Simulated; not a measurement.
A set of 12 reactions (group exchange), with CCSD(T)/CBS values in kJ/mol:

```csv
reaction,ΔE
`O[SiH2]N[SiH2]F` + `C=C` → `C=C[SiH2]N[SiH2]O` + H–F,145.6
`CO[SiH2][SiH2]Cl` + `FC(F)N[SiH3]` → `[SiH3]N[SiH2][SiH2]Cl` + `COC(F)F`,20.3
`CB(P)C[SiH3]` + `C=C[SiH3]` → `[SiH3]/C=C/C[SiH3]` + `CBP`,49.5
`O[SiH2]/C=C/[SiH3]` + `[CH3][SnH3]` → `[CH3][SnH2][SiH3]` + `C=C[SiH2]O`,-31.5
`[OH][Ga]1[O][SiH2][S]1` + SiH₄ → `[SiH3][Ga]1[O][SiH2][S]1` + H₂O,9.1
`COCCN` + `[AlH3]` → `CO[CH2][AlH2]` + CH₃NH₂,-5.6
`CC[Si](Cl)(CC)CC` + `C=C` → `C=C[Si](Cl)(CC)CC` + `CC`,-7.6
`FC(F)(F)C[O][Ge]([Cl])([Cl])[Cl]` + `F[SiH2]Cl` → `F[SiH](Cl)C(F)(F)F` + `C[O][Ge]([Cl])([Cl])[Cl]`,17.7
`[AlH2][O]C[SeH]` + `[NH2][GaH2]` → `[NH2][GaH][SeH]` + `C[O][AlH2]`,-124.0
`[AlH2][O]C[SeH]` + `BOCO` → `OCOB[SeH]` + `C[O][AlH2]`,-78.5
`CC([SiH3])CF` + `N[SiH]([SiH3])Cl` → `C[Si](N)([SiH3])Cl` + `FCC[SiH3]`,-53.7
`[OH][Ga]([F])[CH2]Br` + BH₃ → `[BH2][Ga]([OH])[F]` + `CBr`,-15.6
```

Isolated molecules relaxed with PBE0-D4/def2-TZVP; ΔE leaves out vibrations. CCSD(T)/CBS is the MP2 limit (def2-TZVPP, def2-QZVPP) plus CCSD(T) − MP2 in def2-TZVPP, frozen cores. This one scheme is used for every species. Double bonds are as drawn, so ΔE can hold a change between cis and trans. DFT in def2-TZVPP. B3LYP here is the variant with VWN-RPA as its local correlation; programs differ in this. def2 core potentials past Kr. For Br, Ga, Ge, Se, Sn outer-core shells are correlated without core-valence functions, which leaves a few kJ/mol of doubt a bond. Scalar relativity is left out up to krypton. One conformer a species, not always the lowest. Close contacts that the SMILES don't draw, and that count in the energies: Se···Al 2.66 Å in `[AlH2][O]C[SeH]`.

(1) Give the mean, mean absolute and largest difference (level minus CCSD(T)/CBS, kJ/mol) for: PBE0-D4, ωB97X-V, ωB97M-V, B2PLYP, PBE, r2SCAN, B3LYP, HF/def2-TZVPP, MP2/def2-TZVPP, CCSD/def2-TZVPP, CCSD(T)/def2-TZVPP, HF/def2-QZVPP, MP2/def2-QZVPP, CCSD/CBS(def2). (Best estimate.)

The largest T1 diagnostic in the set is 0.015, for `CBP` (customary mark 0.02).

CCSD(T)/CBS is a level of theory with its own doubt, and the functionals carry their triple-zeta basis error, so these figures describe this set and don't rank the functionals.

Results:

(1) The program gave:
```csv
level,mean,mean absolute,largest
PBE0-D4,-2.2,4.4,-8.8
ωB97X-V,1.2,2.6,8.6
ωB97M-V,0.8,2.2,5.8
B2PLYP,0.2,5.3,11.5
PBE,-2.7,6.6,14.4
r2SCAN,0.0,4.3,9.5
B3LYP,-1.4,7.2,16.5
HF/def2-TZVPP,1.9,13.0,-31.0
MP2/def2-TZVPP,2.0,3.2,14.6
CCSD/def2-TZVPP,1.6,3.6,10.8
CCSD(T)/def2-TZVPP,1.9,2.3,9.8
HF/def2-QZVPP,2.1,13.1,32.3
MP2/def2-QZVPP,1.0,2.3,9.1
CCSD/CBS(def2),-0.4,2.0,-6.7
```

Wall times of runs on species here (2 to 23 atoms): PBE0-D4/def2-TZVPP single point (45 runs), 0.15 to 10 s each on 2 to 4 threads, plus one NVIDIA H100 GPU for 5 of the runs; B97M-V/def2-TZVPP single point (42 runs), 0.45 to 19 s each on 2 to 4 threads, plus one NVIDIA H100 GPU for 5 of the runs; MP2/def2-QZVPP single point (36 runs), 4.7 to 62 s each on 2 to 4 threads, plus one NVIDIA H100 GPU for 5 of the runs; PBE0-D4/def2-TZVP vibrational analysis (40 runs), 0.8 s to 5.1 min each on 2 to 4 threads, plus one NVIDIA H100 GPU for 4 of the runs. They ran on various AMD EPYC, Arm Neoverse and Intel Xeon processors (where recorded). Some hosts and some GPUs were shared, so the times are rough. The program was a development build.
